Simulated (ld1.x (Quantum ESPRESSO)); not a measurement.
# PBE ultrasoft dataset for mercury (Hg), scalar-relativistic all-electron reference.

mercury (Hg), ultrasoft, made with ld1.x (Quantum ESPRESSO) 7.5 (PBE, scalar-relativistic). Core [Kr] 4d10, reference 4f14 5s2 5p6 5d10 6s1 6p0 (charge +1). Waves: 5s (bound): rcut 1.15, rcutus 1.30 bohr; 6s (bound): rcut 1.15, rcutus 1.30 bohr; 5p (bound): rcut 1.45, rcutus 1.75 bohr; 6p (bound, empty): rcut 1.45, rcutus 1.75 bohr; 5d (bound): rcut 1.00, rcutus 1.35 bohr; 5d channel at -1 Ry: rcut 1.00, rcutus 1.35 bohr; 4f (bound): rcut 0.80, rcutus 1.00 bohr; 4f channel at -7.25 Ry: rcut 0.80, rcutus 1.00 bohr. Local part: all-electron potential smoothed inside 0.80 bohr (lloc = -1). Core correction: none. Augmentation charge: PSQ, radius 0.90 bohr.

All-electron outer shells of the reference configuration (PBE, scalar-relativistic, ld1.x):

```tsv
shell	level (eV)	outermost node (bohr)	outermost maximum (bohr)
4p	-585.88	0.22	0.39
4d	-357.78	0.20	0.40
5s	-127.26	0.47	0.82
4f	-104.93	–	0.37
5p	-75.62	0.51	0.93
5d	-18.84	0.55	1.17
6s	-14.71	1.08	2.13
6p	-7.45	1.27	2.87
```

Question: Is a potential produced?

Answer: No. ld1.x (Quantum ESPRESSO) 7.5 stopped with "compute_chi: chi too large beyond r_c": the function χ = (ε − T − V_loc)φ does not vanish beyond the cutoff radius.

The run behind this lasted 0.13 s of wall time on one thread (processor not recorded).
